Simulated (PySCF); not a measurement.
AsBH4O. Atoms are numbered in the order given.

```xyz
7

B     -1.2599     0.3411    -0.1870
As     0.6090    -0.4884     0.0120
H      0.1527    -1.4131     1.1444
H      1.1421     0.5813     0.9794
H     -2.1920    -0.3746    -0.4483
O     -1.5193     1.6747    -0.1518
H     -0.7457     2.2193     0.0762
```
Charge 0, spin multiplicity 1.

The structure is a stationary point at PBE-D3(BJ)/def2-TZVP. One conformer was computed; it need not be the lowest.

These are B3LYP/def2-TZVPD in PySCF values and carry that method's errors.

Mulliken values depend strongly on the basis, most of all with diffuse functions as here. ESP charges are fitted to the potential on shells at 1.4 to 2.0 van der Waals radii. Atomic charges (e):

| atom | IAO | ESP fit | Mulliken | meta-Löwdin |
|---|---|---|---|---|
| B1 | 0.12 | 0.33 | 0.33 | 0.12 |
| As2 | 0.07 | -0.17 | -0.30 | 0.01 |
| H3 | -0.02 | 0.03 | 0.09 | 0.01 |
| H4 | -0.04 | 0.01 | 0.07 | -0.02 |
| H5 | 0.00 | -0.06 | -0.05 | 0.00 |
| O6 | -0.50 | -0.57 | -0.44 | -0.46 |
| H7 | 0.37 | 0.42 | 0.29 | 0.35 |
